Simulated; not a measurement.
Ideal-gas functions of `FC(F)OC(F)(F)F` at 600 K and 1 bar, from a frequency run at PBE0-D4/def2-TZVP.

Molar mass 136.02 g/mol, point group C1 (symmetry number 1), electronic degeneracy 1, moments of inertia 135.095, 362.577, 402.099 u Å². Harmonic wavenumbers (cm⁻¹, unscaled): 31, 68, 192, 361, 378, 468, 523, 597, 628, 661, 734, 933, 1133, 1154, 1187, 1217, 1268, 1331, 1388, 1437, 3120.

Use S(trans) = R[1.5 ln M + 2.5 ln T − 1.1517]; rotational temperatures θ = 24.2544 K / I; S(rot) = R[ln(√π/σ · √(T³/θAθBθC)) + 1.5]; for each mode x = 1.438777 ν̃/T, S = R[x/(eˣ − 1) − ln(1 − e⁻ˣ)] and H = RT x/(eˣ − 1); 1 cm⁻¹ = 0.0119627 kJ/mol; R = 8.31446 J/(mol·K).

Task: By hand: the entropy, in J/(mol·K).

Result: Translation 184.7. Rotation: θ = 0.1795, 0.0669, 0.0603 K, giving 127.1. Vibration, mode by mode: 29.93, 23.40, 14.84, 9.77, 9.41, 7.78, 6.96, 6.01, 5.65, 5.30, 4.61, 3.16, 2.17, 2.08, 1.96, 1.85, 1.68, 1.49, 1.33, 1.21, 0.04, in all 140.6. Electronic 0.0. Sum 452.4 J/(mol·K).

Task: By hand: H − E and G − E in kJ/mol, counted from the electronic energy.

Result: Zero-point energy ½ × 18809 × 0.0119627 = 112.5; thermal vibration 40.5; translation, rotation and pV give 4 RT = 20.0. H − E = 173.0 kJ/mol, and G − E = 173.0 − 600 × 452.4/1000 = -98.4 kJ/mol.

Vibration gives 31 % of the entropy, 53.3 J/(mol·K) of it from the modes under 150 cm⁻¹: soft modes count most, and the harmonic formula is weakest for them. The sum counts one conformer and one mirror image; others add a mixing term.

Wall-clock times of runs on this molecule (9 atoms): PBE0-D4/def2-TZVP relaxation, 65 s; PBE0-D4/def2-TZVP vibrational analysis, 3.5 min. They ran on 4 threads of Arm Neoverse V2. The hosts were shared, so the times are rough. The program was a development build.
